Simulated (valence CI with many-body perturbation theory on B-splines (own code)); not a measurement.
**At69+: fill in the table**

Calculated by configuration interaction combined with many-body perturbation theory (CI+MBPT): six valence electrons over a frozen Dirac-Fock core [Ne], radial functions for each j: 9 s, 9 p, 8 d, 6 f, 3 g, 1 h, with the one-electron correlation potential Σ1, the two-electron term Σ2, the three-electron term Σ3, Breit, model QED; selected CI, second order for the rest, scaled by the run's own slope (own B-spline code, finite nucleus).

The last digits are not significant, and no measured levels were compared; by estimate large intervals hold to a few tenths of a per cent, small ones and those within an open d or f shell to about a per cent. Among the levels kept, up to 1100 cm⁻¹ of a level comes from second order outside the variational space, and about a tenth of that is noise between levels of different J, which matters for small intervals.

```tsv
Level	E (Ry)
(3s^2 3p1/2^2 3p3/2^2) J=2	0.000
(3s^2 3p1/2^2 3p3/2^2) J=0	1.746
(3s^2 3p1/2^2 3p3/2 3d3/2) J=2	20.666
(3s^2 3p1/2^2 3p3/2 3d3/2) J=1	?
(3s^2 3p1/2^2 3p3/2 3d3/2) J=3	21.465
(3s^2 3p1/2^2 3p3/2 3d3/2) J=0	?
(3s^2 3p1/2^2 3p3/2 3d5/2) J=4	?
(3s^2 3p1/2^2 3p3/2 3d5/2) J=2	32.938
(3s^2 3p1/2^2 3p3/2 3d5/2) J=3	?
(3s^2 3p1/2^2 3p3/2 3d5/2) J=1	?
(3s^2 3p1/2^2 3d3/2^2) J=2	42.232
(3s^2 3p1/2^2 3d3/2^2) J=0	44.447
(3s^2 3p1/2 3p3/2^3) J=1	?
(3s^2 3p1/2 3p3/2^3) J=2	51.188
(3s^2 3p1/2^2 3d3/2 3d5/2) J=3	54.248
(3s^2 3p1/2^2 3d3/2 3d5/2) J=2	55.211
(3s^2 3p1/2^2 3d3/2 3d5/2) J=4	55.604
(3s^2 3p1/2^2 3d3/2 3d5/2) J=1	55.689
(3s^2 3p1/2^2 3d5/2^2) J=4	67.022
(3s 3p1/2^2 3p3/2^3) J=2	67.305
```

Levels are named by their leading jj configuration (3d3/2^4 stands for four electrons in 3d with j = 3/2), which in mixed levels can hold well under half, so a name can repeat and another be missing.

(1) The levels stand in rising order. What does the calculation give for the missing energies?

Results:

(1) (3s^2 3p1/2^2 3p3/2 3d3/2) J=1 21.453; (3s^2 3p1/2^2 3p3/2 3d3/2) J=0 21.466; (3s^2 3p1/2^2 3p3/2 3d5/2) J=4 32.226; (3s^2 3p1/2^2 3p3/2 3d5/2) J=3 34.503; (3s^2 3p1/2^2 3p3/2 3d5/2) J=1 35.535; (3s^2 3p1/2 3p3/2^3) J=1 50.384.

The run behind this took 9.4 min on one thread of Intel Xeon at 2.3 GHz. The host was shared, so the time is rough.
